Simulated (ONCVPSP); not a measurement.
## Building the ONCV potential for rubidium (PBE, fully relativistic).

ONCVPSP 4.0.1 input, shortened (lines: element, Z, core and valence counts, functional; n l f; lmax; l rc ep ncon nbas qcut; lloc lpopt rc5 dvloc0; l nproj debl; icmod fcfact rcfact), PBE, fully relativistic:

```
  Rb 37.00    6    4        4      upf
    1    0    2.00
    2    0    2.00
    2    1    6.00
    3    0    2.00
    3    1    6.00
    3    2   10.00
    4    0    2.00
    4    1    6.00
    5    0    0.75
    5    1    0.25
    2
    0    2.00    0.00    4    7    7.40
    1    3.15    0.00    4    7    5.50
    2    2.00    0.18    4    7    4.80
    2    5    2.00    0.00
    0    2    3.50
    1    3    2.80
    2    0    1.70
    3    3.50    1.50
```

Open shells are filled in proportion to 2j + 1.

Calculated quality:

| Property | Result |
| --- | --- |
| Cutoffs needed | 15 Ha and 19 Ha (the cutoffs (Ha) at which the residual kinetic energy of the hardest occupied pseudo-wave falls to 1 and 0.1 mHa per electron) |
| Ghost test | no bound ghost flagged; no localised positive-energy state flagged |
| Largest excitation error | -17 meV (all-electron minus pseudo) for 4s2 4p5 5s1 5p0, out of 4 test configurations |
| rms error of d²Exc/dni dnj | 5.14 mHa without and 2.94 mHa with the model core |

Generation and tests took about 7.3 s on one core of a shared server CPU.
